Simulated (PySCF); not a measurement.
Spin states and ions at one geometry of [At3]−

PySCF 2.14.0, UKS B3LYP, At def2-SVP with ECP60; non-relativistic Hamiltonian with scalar-relativistic core potentials where named; density fitting; no spin-orbit coupling; singlets restricted, open shells unrestricted. The geometry is relaxed for charge -1, triplet, vacuum:

```xyz
3

At    2.8097   -0.8355    0.0000
At   -2.1528    1.9898    0.0000
At   -0.6569   -1.1543    0.0000
```

Energies count from the relaxed state; an electron taken off or put on is at rest in vacuum. Charges and spins are Mulliken's.

Q: Order these states by energy, lowest first.
A. charge 0, quartet, vacuum
B. charge -1, singlet, vacuum
C. charge 0, doublet, vacuum
D. charge -1, quintet, vacuum
E. charge -1, triplet, vacuum

A: E (0.00 eV), B (0.18 eV), C (3.73 eV), A (4.06 eV), D (10.50 eV).

Q: How do charge and spin on the first atom follow?

A: 
| state | spin squared | charge on At1 (e) | spin on At1 (e) | dipole about the centre of mass (D) |
| --- | --- | --- | --- | --- |
| charge -1, triplet, vacuum | 2.00 | -0.41 | 0.59 | 1.26 |
| charge -1, singlet, vacuum | 0.00 | -0.42 | 0.00 | 0.89 |
| charge -1, quintet, vacuum | 6.00 | -0.39 | 1.06 | 0.62 |
| charge 0, doublet, vacuum | 0.90 | -0.05 | 0.38 | 0.61 |
| charge 0, quartet, vacuum | 3.75 | -0.03 | 0.96 | 0.59 |

With an electron taken off (doublet, the lower of the two states computed) the charges change, summed by element, by At +1.00 e. The vertical ionisation energy is 3.73 eV, against −ε(HOMO) = 1.90 eV over both spins of the relaxed state. The level lies 1.8 eV too high, as is usual for semilocal functionals and global hybrids, which keep a self-interaction error.

Open shells may have lower solutions than those found.

Run times: 6 timed runs behind this (inputs of 3 atoms) needed 0.9 to 41 s of wall time each (median 2.1 s), on 2 threads of Arm Neoverse V1. The hosts were shared with other jobs.
